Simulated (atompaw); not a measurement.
Scattering properties, PAW (atompaw) potential for Cd

cadmium, PAW, made with atompaw 4.2.0.5 (LDA (PW92), scalar-relativistic). Core [Kr], reference 4d10 5s1.75 5p0.25. Waves: 5s (bound): rc 3.00 bohr; 5s channel at 0.1 Ry: rc 2.05 bohr; 5p (bound): rc 3.00 bohr; 5p channel at 2.8 Ry: rc 3.00 bohr; 4d (bound): rc 3.00 bohr; 4d channel at 2.5 Ry: rc 2.05 bohr. Local part: bessel scheme, radius 2.65 bohr. Core correction: smooth core density matched at 2.06 bohr. Augmentation charge: sinc compensation charge, radius 2.95 bohr; PAW radius 3.00 bohr; waves and projectors: custom polynom2 7 10 vanderbiltortho.

The phase is arctan(r·u′/u) with u = r·R(r), unwrapped; energies in Ry, scanned from -3 to 5 Ry. A pole is an energy at which the radial function vanishes at the test radius. The pseudo phase is shifted by a multiple of π to meet the all-electron one at the reference energy, and phase errors are pseudo minus all-electron; the curves can meet again beyond the range given. Levels narrower than the energy grid can be missing from the lists of poles.

```
channel  radius (bohr)  reference energy (Ry)  poles, all-electron  poles, pseudo  unbroken range about the reference energy with phases within 0.05 rad  phase error 1 Ry above the reference energy (rad)
      s           3.02                  -0.46                 0.51     0.51, 1.12                                                              below 1.1                                             -0.000
      p           3.02                  -0.12                 1.49           1.48                                                              below 4.0                                             -0.001
      d           3.02                  -0.91          -0.84, 3.32    -0.84, 3.41                                                            -0.9 to 0.0                                             +0.051
```

Phases in the p channel:

```csv
E (Ry),all-electron,pseudo
-3.00,1.364,1.364
-2.52,1.342,1.341
-2.04,1.310,1.309
-1.56,1.261,1.260
-1.08,1.173,1.173
-0.60,0.968,0.967
-0.12,0.177,0.177
0.36,-1.076,-1.076
0.84,-1.413,-1.413
1.32,-1.541,-1.542
1.80,-1.619,-1.619
2.28,-1.684,-1.684
2.76,-1.757,-1.757
3.24,-1.870,-1.871
3.72,-2.124,-2.134
4.20,-3.052,-3.161
4.68,-4.136,-4.211
```

Timing: the atompaw run behind this took 4.2 s on one thread (processor not recorded).
